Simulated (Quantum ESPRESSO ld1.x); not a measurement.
Q: These are the eigenvalues of the occupied orbitals of an atom or ion with whole-number occupations (eV). All-electron calculation, scalar-relativistic Kohn-Sham, revPBE, spin-unpolarised, spherical densities, point nucleus. Program: ld1.x of Quantum ESPRESSO 7.5.

1s: -140233
2s: -30353.8
2p: -25391.7
3s: -10807.4
3p: -9431.69
3d: -8415.11
4s: -5341.15
4p: -4823.55

Which element is it, and in what charge state? The configuration may be excited.

A: Z = 98, californium, charge +67: Cf67+ in [Ar] 3d10 4s2 4p1. The list shows which subshells hold electrons but not how many an open one holds; the 1s level, -5153.5 hartree, gives Z - s = 101.5 by -(Z - s)^2/2, which with screening and relativity narrows Z to a few neighbours, and the depths of the outer levels then fix element, charge and occupations together.

Run time: the run behind this needed 0.99 s of wall time on one thread of Intel Xeon at 2.6 GHz. The host was shared with other jobs.
